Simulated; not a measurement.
H$_{4}$Cl$_{2}$Ga$_{2}$, singlet, at a GFN2-xTB geometry (such geometries of metal compounds can be far from the true shape); the program with R2SCAN/3-21G.

The input:
Input:
```yaml
crystal:
  periodic: [false, false, false]
  atoms:
    - {symbol: Ga, position_ang: [1.62823657, -0.00036329, -0.00619101]}
    - {symbol: Ga, position_ang: [-1.62823657, 0.00036329, 0.00619101]}
    - {symbol: Cl, position_ang: [0.00032830, 1.60113949, -0.00761274]}
    - {symbol: H, position_ang: [2.36593194, 0.00596088, 1.35574437]}
    - {symbol: H, position_ang: [2.35555095, -0.00701433, -1.37369677]}
    - {symbol: Cl, position_ang: [-0.00032830, -1.60113949, 0.00761274]}
    - {symbol: H, position_ang: [-2.35555095, 0.00701433, 1.37369677]}
    - {symbol: H, position_ang: [-2.36593194, -0.00596088, -1.35574437]}
basis:
  gaussian:
    orbitals: 3-21G.json
    final_grid: {core_spheres: 14, valence_spheres: 28, degree: 59}
hamiltonian:
  xc: r2scan
```
The basis file holds 3-21G in the JSON format of the Basis Set Exchange.

It wrote (shortened):

```
Functional definition: r2SCAN
1024 factors; their error is unknown
mean field evaluation 1: about -129226.2596 eV, gradient 1.9e1 eV
mean field evaluation 2: about -129226.8089 eV, gradient 1.4e1 eV
mean field evaluation 4: about -129227.4603 eV, gradient 6.1e-1 eV
mean field evaluation 8: about -129227.3048 eV, gradient 6.0e-4 eV
mean field -129227.30478966 eV, -4749.0158576067 hartree, gradient 1.1e-5 eV, S^2 0.000000; 0 other end points of the search recorded, 0 dependent functions left out
reference -129227.30480765 eV, -4749.0158582681 hartree; 50, 50 occupied and 30, 30 virtual orbitals, 1024 factors
Total energy: -129227.30480765 eV, -4749.0158582681 hartree
```
